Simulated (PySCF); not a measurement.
Constitutional and geometric isomers with formula CH6Si3. Isolated molecules, 0 K electronic values unless said otherwise. One relaxed conformer stands for each flexible species; it need not be the lowest. Strings in code marks are SMILES.

A: `[SiH3][SiH]=C=[SiH2]`
B: `[SiH2]1C(=[SiH2])[SiH2]1`
C: `C[Si]1=[SiH][SiH2]1`
D: `[SiH2]=C[SiH]=[SiH2]` (Si–C–Si–Si torsion 48°)
E: `[SiH2]1[Si](=C)[SiH2]1`
F: `[SiH2]1C=[SiH][SiH2]1`

Q: Rank these by HOMO (lowest first), as PBE0-D3(BJ)/def2-TZVP run with PySCF 2.14.0 gives it.

A: F (-6.90 eV), E (-6.72 eV), B (-6.65 eV), A (-6.53 eV), C (-5.85 eV), D (-5.48 eV)
